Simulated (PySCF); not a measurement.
Method: B3LYP-D3(BJ)/def2-TZVP // TPSS-D3(BJ)/def2-SVP (PySCF 2.14.0). Isolated molecules, 0 K electronic values unless said otherwise. One relaxed conformer stands for a flexible species; it need not be the lowest. B3LYP has the VWN-RPA correlation part, as in Gaussian. 

Reference species: [Cu(C2H4)(OH)] (neutral, multiplicity 1).

| Quantity | Result |
|---|---|
| charge on the central atom (meta-Löwdin) | 0.72 e |
| LUMO | -1.85 eV |
| mean distance from the central atom to its bonded neighbours | 1.930 Å |
| coordination number | 3 |

Changed species: [Cu(CNH)(OH)] (L = CNH, X = OH; the reference has L = C2H4, X = OH).

Question: Predict the effect on the charge on the central atom (meta-Löwdin), LUMO, mean distance from the central atom to its bonded neighbours and coordination number.

Answer: the charge on the central atom (meta-Löwdin) drops by 0.09 e, to 0.63 e; the LUMO rises by 0.28 eV, to -1.57 eV; the mean distance from the central atom to its bonded neighbours falls by 0.153 Å, to 1.777 Å; the coordination number drops by 1, to 2.
